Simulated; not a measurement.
The iodine ion I2+, configuration [Kr] 4d10 5s1 5p3 6s1 (not the ground configuration). Calculated with a radial shooting solver on a logarithmic mesh with Libxc functionals: scalar-relativistic Kohn-Sham, exchange-only PBE, spin-polarised, spherical densities, point nucleus; open shells are filled with parallel spins first (spin-orbit coupling, left out, can overturn this in heavy ions).

Local quantities along the radius. ELF = 1/(1 + alpha^2) is the electron localisation function; alpha = (tau - tau_W)/tau_unif compares the Pauli kinetic energy density with that of the uniform gas (summed over spins); -r V(r) is the screened charge that the Kohn-Sham potential of spin up presents (atomic units); s = |grad rho|/(2 (3 pi^2)^(1/3) rho^(4/3)) is the reduced gradient. tau is taken from the large components.

| r (bohr) | ELF | alpha | -r V(r) | s |
|---|---|---|---|---|
| 0.001103 | 0.999 | 0.02341 | 52.75 | 0.7520 |
| 0.001284 | 0.999 | 0.02348 | 52.70 | 0.7014 |
| 0.001494 | 0.999 | 0.02371 | 52.64 | 0.6587 |
| 0.00174 | 0.999 | 0.02414 | 52.57 | 0.6230 |
| 0.002009 | 0.999 | 0.02476 | 52.49 | 0.5948 |
| 0.002339 | 0.999 | 0.02568 | 52.40 | 0.5704 |
| 0.002723 | 0.999 | 0.02692 | 52.29 | 0.5511 |
| 0.00317 | 0.999 | 0.02857 | 52.17 | 0.5363 |
| 0.00369 | 0.999 | 0.03073 | 52.02 | 0.5259 |
| 0.004296 | 0.999 | 0.03357 | 51.85 | 0.5196 |
| 0.005001 | 0.999 | 0.03730 | 51.66 | 0.5173 |
| 0.005822 | 0.998 | 0.04225 | 51.44 | 0.5190 |
| 0.006778 | 0.998 | 0.04893 | 51.17 | 0.5248 |
| 0.007828 | 0.997 | 0.05752 | 50.89 | 0.5343 |
| 0.009113 | 0.995 | 0.07013 | 50.55 | 0.5488 |
| 0.01061 | 0.992 | 0.08823 | 50.16 | 0.5683 |
| 0.01235 | 0.987 | 0.1150 | 49.71 | 0.5929 |
| 0.01438 | 0.976 | 0.1556 | 49.21 | 0.6226 |
| 0.01674 | 0.954 | 0.2191 | 48.63 | 0.6563 |
| 0.01949 | 0.907 | 0.3202 | 47.98 | 0.6910 |
| 0.02268 | 0.812 | 0.4811 | 47.25 | 0.7194 |
| 0.02641 | 0.655 | 0.7252 | 46.44 | 0.7275 |
| 0.0305 | 0.485 | 1.030 | 45.57 | 0.6977 |
| 0.03551 | 0.357 | 1.341 | 44.56 | 0.6105 |
| 0.04133 | 0.319 | 1.462 | 43.44 | 0.4786 |
| 0.04812 | 0.371 | 1.302 | 42.22 | 0.3545 |
| 0.05602 | 0.499 | 1.002 | 40.90 | 0.2887 |
| 0.06521 | 0.642 | 0.7472 | 39.47 | 0.2895 |
| 0.07592 | 0.732 | 0.6047 | 37.90 | 0.3366 |
| 0.08838 | 0.750 | 0.5773 | 36.20 | 0.4075 |
| 0.1029 | 0.685 | 0.6781 | 34.39 | 0.4806 |
| 0.1188 | 0.538 | 0.9269 | 32.57 | 0.5193 |
| 0.1383 | 0.371 | 1.301 | 30.56 | 0.4750 |
| 0.161 | 0.325 | 1.441 | 28.47 | 0.3384 |
| 0.1875 | 0.432 | 1.146 | 26.38 | 0.2282 |
| 0.2183 | 0.617 | 0.7875 | 24.26 | 0.2309 |
| 0.2541 | 0.739 | 0.5938 | 22.13 | 0.3191 |
| 0.2958 | 0.759 | 0.5629 | 20.03 | 0.4558 |
| 0.3444 | 0.649 | 0.7355 | 18.00 | 0.6173 |
| 0.4009 | 0.364 | 1.323 | 16.02 | 0.7127 |
| 0.463 | 0.193 | 2.044 | 14.21 | 0.5432 |
| 0.539 | 0.292 | 1.558 | 12.47 | 0.2373 |
| 0.6275 | 0.603 | 0.8115 | 10.88 | 0.1991 |
| 0.7305 | 0.759 | 0.5633 | 9.320 | 0.3204 |
| 0.8504 | 0.757 | 0.5662 | 7.904 | 0.4815 |
| 0.99 | 0.651 | 0.7329 | 6.702 | 0.6561 |
| 1.152 | 0.459 | 1.085 | 5.738 | 0.8135 |
| 1.342 | 0.324 | 1.445 | 5.005 | 0.8721 |
| 1.562 | 0.378 | 1.284 | 4.489 | 0.8068 |
| 1.804 | 0.564 | 0.8784 | 4.115 | 0.7833 |
| 2.1 | 0.669 | 0.7028 | 3.750 | 0.9088 |
| 2.445 | 0.566 | 0.8763 | 3.411 | 1.134 |
| 2.846 | 0.330 | 1.425 | 3.132 | 1.313 |
| 3.313 | 0.219 | 1.886 | 2.930 | 1.304 |
| 3.857 | 0.316 | 1.470 | 2.793 | 1.290 |
| 4.49 | 0.622 | 0.7796 | 2.668 | 1.605 |
| 5.227 | 0.875 | 0.3776 | 2.543 | 2.350 |
| 6.086 | 0.964 | 0.1930 | 2.492 | 3.736 |
| 7.028 | 0.987 | 0.1128 | 2.463 | 6.317 |
| 8.182 | 0.995 | 0.07411 | 2.354 | 12.27 |
| 9.525 | 0.997 | 0.05795 | 2.210 | 26.93 |
| 11.09 | 0.997 | 0.05339 | 2.102 | 67.98 |

On this mesh the ELF has minima near r = 0.041, 0.16, 0.46, 1.3, 3.3 bohr, which separate the shells, and maxima near 0.088 (0.75), 0.30 (0.76), 0.73 (0.76), 2.1 (0.67).

Self-consistent cycle (total energy in hartree, residual of the potential): 1: -7108.741489, 6e+00; 2: -7111.035702, 3e+00; 3: -7111.730903, 4e-01; 4: -7111.743638, 1e-01; 5: -7111.744651, 1e-02; 6: -7111.745040, 1e-03; 7: -7111.745026, 4e-04; 8: -7111.745025, 7e-05; 9: -7111.745025, 2e-05; 10: -7111.745025, 3e-06; 11: -7111.745025, 2e-06; 12: -7111.745025, 1e-08; 13: -7111.745025, 5e-09.

Time and hardware: the calculation behind this needed 0.3 s on one thread (processor not recorded).
